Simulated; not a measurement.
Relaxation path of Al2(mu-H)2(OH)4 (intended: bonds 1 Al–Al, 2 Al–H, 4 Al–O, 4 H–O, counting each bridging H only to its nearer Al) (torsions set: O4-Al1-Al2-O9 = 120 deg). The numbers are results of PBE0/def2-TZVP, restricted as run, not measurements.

```xyz
12

Al     1.2738    -0.0218     0.0023
Al    -1.2670     0.1644     0.0629
H     -0.2449    -0.7361    -0.8774
O      2.0336     0.0738     1.4480
H      2.4119     0.1542     2.3101
O      1.9417     0.0791    -1.4885
H      2.2168     0.0845    -2.3907
H      0.0797    -1.1649     0.0307
O     -1.9247     1.4032    -0.7787
H     -2.1847     2.1319    -1.3203
O     -2.0010    -0.7834     1.1771
H     -2.3352    -1.3849     1.8242
```
Charge 0, spin multiplicity 1.

Energy above the end point at the optimiser's evaluations (trial steps that it rejected included):

```tsv
evaluation	kcal/mol
1	166.48
4	93.94
7	51.41
10	40.39
13	25.95
16	4.07
18	1.83
21	0.59
24	0.17
27	0.03
30	0.00
33	0.00
```

Distances along the way (Å):

```json
[
 {"evaluation": "1", "Al1–O9": "3.59", "Al2–H8": "1.89"},
 {"evaluation": "7", "Al1–O9": "3.74", "Al2–H8": "1.87"},
 {"evaluation": "13", "Al1–O9": "2.42", "Al2–H8": "1.89"},
 {"evaluation": "20", "Al1–O9": "1.84", "Al2–H8": "1.74"},
 {"evaluation": "26", "Al1–O9": "1.84", "Al2–H8": "1.75"},
 {"evaluation": "33", "Al1–O9": "1.84", "Al2–H8": "1.74"}
]
```

Outcome: it rearranges to an isomer with one H bridge and one OH bridge (Al1–O9 forms, the H8 bridge tightens as Al2–H8 shortens, and H3 leaves its bridge to become terminal on Al2); minimum (C1).
